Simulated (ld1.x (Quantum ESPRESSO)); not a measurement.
**Varying the ultrasoft potential for manganese (Mn)**

Base potential:

| Item | Value |
| --- | --- |
| Element | Mn |
| Generator | ld1.x (Quantum ESPRESSO) 7.5 |
| Type | ultrasoft |
| Functional | PBE |
| Relativity | scalar-relativistic |
| Frozen core | [Ne] |
| Valence charge | 15 |
| Reference configuration | 3s2 3p6 3d5 4s1 4p0 (charge +1) |
| Partial waves | 3s (bound): rcut 1.15, rcutus 1.25 bohr; 4s (bound): rcut 1.15, rcutus 1.25 bohr; 3p (bound): rcut 1.80, rcutus 1.90 bohr; 4p (bound, empty): rcut 1.80, rcutus 1.90 bohr; 3d (bound): rcut 0.85, rcutus 1.10 bohr; 3d channel at 1 Ry: rcut 0.85, rcutus 1.10 bohr |
| Local potential | all-electron potential smoothed inside 0.90 bohr (lloc = -1) |
| Core correction | none |
| Augmentation charge | PSQ, radius 0.60 bohr |

All-electron outer shells of the reference configuration (PBE, scalar-relativistic, ld1.x):

```
shell  level (eV)  outermost node (bohr)  outermost maximum (bohr)
   2p     -638.32                      –                      0.19
   3s      -94.10                   0.34                      0.74
   3p      -62.83                   0.31                      0.75
   3d      -14.91                      –                      0.76
   4s      -11.88                   1.05                      2.38
   4p       -7.19                   1.15                      2.95
```

Cutoffs, loose and tight: the cutoffs (Ry, on a coarse ladder) from which the occupation-weighted sum of valence levels, in a spherical-Bessel basis at the reference potential, stays within 10 and 1 mRy of its value at 400 Ry. They do not see the model core or the augmentation charge, which bear on the density cutoff. Test errors are all-electron minus pseudo excitation energies from the reference, over the configurations 3s2 3p6 3d5 4s2 4p0; 3s2 3p6 3d5 4s0 4p0; 3s2 3p6 3d4 4s0 4p0; 3s2 3p6 3d5 4s1.5 4p0; 3s2 3p6 3d4 4s2 4p1; 3s2 3p6 3d5.5 4s1.5 4p0; 3s1 3p6 3d5 4s2 4p0. A dash means not determined; rows that change the core or the reference have their own tests.

Cutoffs are not given where the Bessel-basis levels miss the radial ones by over 6 mRy, ghosts where they miss by over 20 mRy; a channel whose overlap is not positive is not tested.

A file whose overlap is not positive is unfit for use, and its test errors describe a broken file.

```csv
change,outcome,"cutoff, loose","cutoff, tight",bound ghosts,largest test error (meV)
base,generated,90 Ry,140 Ry,none,+27
local potential all-electron potential smoothed inside 1.18 bohr (lloc = -1),"generated, overlap not positive",–,–,not determined (overlap not positive),+25
"all radii scaled by about 0.83 (s 1.04, p 1.58, d 0.92 bohr, rcut 0.96/1.50/0.70); local potential all-electron potential smoothed inside 0.74 bohr (lloc = -1); augmentation PSQ, radius 0.50 bohr",failed: chargeps: negative rho,–,–,–,–
"waves 3d (bound): rcut 0.85, rcutus 1.68 bohr; 3d channel at 1 Ry: rcut 0.85, rcutus 1.68 bohr","generated, overlap not positive",–,–,not determined (overlap not positive),+57
type TM; waves now 3s (bound): rc 1.25 bohr; 3p (bound): rc 1.90 bohr; 3d (bound): rc 1.10 bohr; local potential all-electron potential smoothed inside 1.85 bohr (lloc = -1),generated,160 Ry,180 Ry,none,-327
reference 3s2 3p6 3d6 4s1 4p0,"generated, overlap not positive",–,–,not determined (overlap not positive),-554
functional LDA (PZ),generated,90 Ry,140 Ry,none,+5.3
"augmentation built from norm-conserving waves at rcut, not smoothed further",failed: chargeps: negative rho,–,–,–,–
"waves 3p (bound): rcut 1.32, rcutus 1.40 bohr; 4p (bound): rcut 1.32, rcutus 1.40 bohr","generated, overlap not positive",–,–,not determined (overlap not positive),+46
"waves 3s (bound): rcut 1.15, rcutus 1.38 bohr; 4s (bound): rcut 1.15, rcutus 1.38 bohr",generated,90 Ry,140 Ry,none,+35
core correction a·sin(br)/r model core inside 0.42 bohr,generated,90 Ry,140 Ry,none,-18
local potential all-electron potential smoothed inside 1.15 bohr (lloc = -1),"generated, overlap not positive",–,–,not determined (overlap not positive),+26
"wave 3d channel at 1 Ry: rcut 0.85, rcutus 1.10 bohr becomes 3d channel at -0.26 Ry: rcut 0.85, rcutus 1.10 bohr",generated,90 Ry,140 Ry,none,+26
```

Timing: 13 timed runs behind this (2 unconverged or failed) lasted 0.11 to 2.7 s of wall time each (median 1.5 s), on one thread (processor not recorded).
